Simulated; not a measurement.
Reactions of CH8BNSi, SMILES `C[SiH2]BN`.

Program: an electronic-structure code. Geometries: PBE0-D4/def2-TZVP. ΔE: electronic, gas phase. CCSD(T)/CBS is the MP2 limit (def2-TZVPP, def2-QZVPP) plus CCSD(T) − MP2 in def2-TZVPP, frozen cores. This one scheme is used for every species, atoms too. Functionals use def2-TZVPP. B3LYP here is the variant with VWN-RPA as its local correlation; programs differ in this. Open shells (•) are unrestricted, without spin–orbit coupling. Spin–orbit coupling would lower the free atoms: a little for B, C, Si. Bonds to Se are less sure, by a few kJ/mol each and by 10 to 20 or more in all where they break to atoms, as the def2 sets lack core-valence functions. Scalar relativity is left out up to krypton. One conformer a species, not always the lowest.

```csv
reaction,B3LYP-D4 (kJ/mol),CCSD/CBS(def2) (kJ/mol),ωB97M-V (kJ/mol),PBE0-D4 (kJ/mol)
`C[SiH2]BN` → `BCN[SiH3]`,160,158,160,170
`C[SiH2]BN` → B• + C• + 8 H• + N• + Si•,4258,4183,4254,4237
`C[SiH2]BN` + H₂Se → `NB[SiH2][SeH]` + CH₄,-77,-76,-73,-78
`C[SiH2]BN` + `OCF` → `NBOCF` + `C[SiH3]`,-136,-135,-137,-125
`C[SiH2]BN` + `NC=O` → `NBNC=O` + `C[SiH3]`,-100,-101,-101,-92
`C[SiH2]BN` + H₂ → `B[SiH2]C` + NH₃,135,124,134,134
`C[SiH2]BN` + NH₃ → `NB[SiH2]N` + CH₄,-46,-44,-43,-39
`C[SiH2]BN` + `N[SiH]([SiH3])O[SiH3]` → `C[SiH2]B[SiH3]` + `N[SiH](N)O[SiH3]`,84,72,78,86
`C[SiH2]BN` → `BN` + `C[SiH]`,208,209,206,229
`C[SiH2]BN` + H–F → `NBF` + `C[SiH3]`,-161,-156,-162,-148
```

Question: Give the CCSD(T)/CBS values in the same order. (An estimate is asked.)

Answer: Computed: 162, 4229, -77, -132, -100, 130, -43, 75, 214, -151 kJ/mol.

Largest T1 diagnostic: 0.016, for `NC=O`.

Wall times of runs on species here (2 to 14 atoms): PBE0-D4/def2-TZVPP single point (21 runs), 0.05 to 5.5 s each on 2 to 4 threads, plus one NVIDIA H100 GPU for 2 of the runs; MP2/def2-QZVPP single point (11 runs), 3.1 to 47 s each on 2 to 4 threads, plus one NVIDIA H100 GPU for 2 of the runs. They ran on various AMD EPYC, Arm Neoverse and Intel Xeon processors (where recorded). Some hosts and some GPUs were shared, so the times are rough. The program was a development build.
